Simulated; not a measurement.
Input (r2SCAN/def2-TZVP):

Input:
```yaml
crystal:
  periodic: [false, false, false]
  atoms:
    - {symbol: K, position_ang: [-0.00000000, -0.00000000, -1.30365535]}
    - {symbol: S, position_ang: [0.00000000, 0.00000000, 1.54809072]}
basis:
  gaussian:
    orbitals: def2-TZVP
hamiltonian:
  xc: {name: r2SCAN}
magnetization: {spin_polarized: true, initial_magnetization: 1}
relax: {f_tol: 0.003, max_steps: 100}
```

End of the output:

```
the calculation of the forces begins
reference -27158.47086496 eV, -998.0553956145 hartree; 18, 17 occupied and 52, 53 virtual orbitals, 586 factors
relax step   3: F+E_penalty+E_count = -27158.47083937 eV  Δ(F+E_penalty+E_count) = -5.827e-6 eV  max|allowed force component| = 4.479e-5 eV/Å  Δτ_max = 0.0009 Å  (39 SCF iters, accepted)
integrals: 0.02 GiB planned
586 factors; their error is unknown
mean field: 0.23 GiB planned
mean field evaluation 96: about -27158.4708 eV, gradient 3.4e-5 eV
mean field evaluation 128: about -27158.3235 eV, gradient 1.6e0 eV
mean field -27158.47083937 eV, -998.0553946741 hartree, gradient 9.1e-6 eV, S^2 0.757112; 7 other end points of the search recorded, 0 dependent functions left out
the calculation of the forces begins
reference -27158.47086496 eV, -998.0553956145 hartree; 18, 17 occupied and 52, 53 virtual orbitals, 586 factors
Total energy: -27158.47086496 eV, -998.0553956145 hartree
Atom 0 at     0.000000     0.000000    -1.301575 Å, force     0.000000     0.000000    -0.000045 eV/Å
Atom 1 at    -0.000000    -0.000000     1.546011 Å, force    -0.000000     0.000000     0.000045 eV/Å
Dipole moment:    -0.000000    -0.000000    -2.151937 e Å
```
